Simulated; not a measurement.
Worked example: GeH(CH3)2Cl + SiH3(SnH3) → GeH(CH3)2(SiH3) + SnH3Cl

Species: GeH(CH3)2Cl, singlet; SiH3(SnH3), singlet; GeH(CH3)2(SiH3), singlet; SnH3Cl `[Cl][SnH3]`, singlet. The partners trade Cl for SiH3: Ge–Cl and Sn–SiH3 bonds give way to Ge–SiH3 and Sn–Cl.

Shapes, held fixed at every level: PBE0-D4/def2-TZVP. Programs: an electronic-structure code. Electronic energies: no zero-point or thermal term.

At CCSD(T)/def2-TZVPP; 1 Eh = 2625.50 kJ/mol:

```
        species   energy (Eh)
    GeH(CH3)2Cl  -2615.674524
     SiH3(SnH3)   -506.285385
GeH(CH3)2(SiH3)  -2446.750458
         SnH3Cl   -675.203811
```

Task: Work out ΔE of the reaction at this level.

Result: 
1. Products less reactants: (-2446.750458) + (-675.203811) − [(-2615.674524) + (-506.285385)] = 0.005640 Eh = +14.8 kJ/mol.

Other levels give +12.3 (PBE-D4/def2-TZVPP) to +17.2 kJ/mol (MP2/def2-TZVPP). No measured value is set beside it here. For atoms past krypton def2 sets carry core potentials with scalar relativity. Relativity is left out for Ge. Outer-core shells of Ge, Sn are correlated in most correlated rows, in sets that cover them unevenly.

Time and hardware: 23 timed runs behind this (inputs of 5 to 14 atoms) took 1.1 s to 2.7 min of wall time each (median 4.3 s), on 2 to 4 threads of AMD EPYC 7R13 or Arm Neoverse V2 (where recorded), plus one NVIDIA H100 GPU for 5 of the runs. Some hosts and some GPUs were shared with other jobs. The program was a development build.
